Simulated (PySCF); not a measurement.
Frontier orbitals and the lowest excitations

Species: cis-Hf(NCMe)2Cl4, C₄H₆Cl₄HfN₂ (singlet state).
Structure used (PBE0-D3(BJ)/def2-SVP), in Å, numbered top down from 1:
```
atom  x, y, z in Å
Hf1   -1.5219    0.0169   -1.5335
N2    -1.3447    0.0099    0.8351
C3    -1.4092    0.0014    1.9850
C4    -1.5023   -0.0121    3.4277
H5    -2.5604   -0.0618    3.7230
H6    -1.0568    0.9036    3.8416
H7    -0.9776   -0.8910    3.8285
Cl8   -1.2428    0.0289   -3.8831
N9     0.8462    0.0190   -1.3379
C10    1.9970    0.0063   -1.3850
C11    3.4409   -0.0087   -1.4557
H12    3.7538    0.0262   -2.5093
H13    3.8291   -0.9287   -0.9959
H14    3.8514    0.8652   -0.9302
Cl15  -3.8729   -0.0096   -1.2683
Cl16  -1.1412    2.3643   -1.1341
Cl17  -1.1173   -2.3303   -1.1477
```

Level of theory: TDDFT CAM-B3LYP/def2-SVPD, vertical, gas phase, core orbitals frozen in the response, def2 core potentials past Kr in PySCF 2.14.0, density-fitted response routines. Spin–orbit coupling is left out.

Frontier orbitals with the atoms that hold most of them (Löwdin shares over 4%, at most four atoms; ? is withheld):

```
orbital  ε (eV)                                  atoms
 LUMO+2   -0.10       Hf1 39%, Cl16 9%, Cl17 9%, N9 8%
 LUMO+1   -0.22       Hf1 44%, N2 8%, Cl17 8%, Cl16 8%
   LUMO   -0.68         Hf1 36%, N2 11%, N9 11%, C3 8%
   HOMO   -9.17                                      ?
 HOMO-1   -9.23                                      ?
 HOMO-2   -9.37  Cl16 27%, Cl17 25%, Cl8 22%, Cl15 22%
 HOMO-3   -9.46             Cl16 46%, Cl17 44%, Hf1 4%
```

**Question.** Give the leading atoms of the HOMO-1.

**Answer.** Cl17 (bonded to Hf) 30%; Cl16 (bonded to Hf) 27%; Cl15 (bonded to Hf) 20%; Cl8 (bonded to Hf) 18%.

**Question.** Which atoms hold the HOMO, and with what shares?

**Answer.** Cl17 (bonded to Hf) 26%; Cl8 (bonded to Hf) 24%; Cl16 (bonded to Hf) 24%; Cl15 (bonded to Hf) 22%.

**Question.** The HOMO–LUMO gap is 8.49 eV. Where does the response calculation put the lowest singlet, and from which orbitals?

**Answer.** S1 is at 5.40 eV (f = 0.0000), 3.09 eV below the gap, made of HOMO→LUMO (92%). Without the coupling terms of the response equations the lowest excitation would equal the gap.

**Question.** One configuration dominates each of S1 and S2. Which, and how do the shares of the two leading atoms of either orbital change from the occupied to the empty one?

**Answer.** 
- S1 (5.40 eV, f 0.0000), HOMO→LUMO (92%): Cl17 26% → at most 9%, Cl8 24% → at most 9%, Hf1 at most 4% → 36%, N2 at most 4% → 11%; the Löwdin share of hafnium is at most 4% in HOMO and 36% in LUMO
- S2 (5.48 eV, f 0.0010), HOMO-1→LUMO (92%): Cl17 30% → at most 9%, Cl16 27% → at most 9%, Hf1 at most 6% → 36%, N2 at most 6% → 11%; the Löwdin share of hafnium is at most 6% in HOMO-1 and 36% in LUMO

Löwdin shares depend on the basis, the more so with diffuse functions.

Run time: the TDDFT CAM-B3LYP/def2-SVPD run behind this (17 atoms in its input) needed 4.1 min on one thread of Arm Neoverse V1, with a peak memory of 2 GiB. The host was shared with other jobs, which can slow a run.
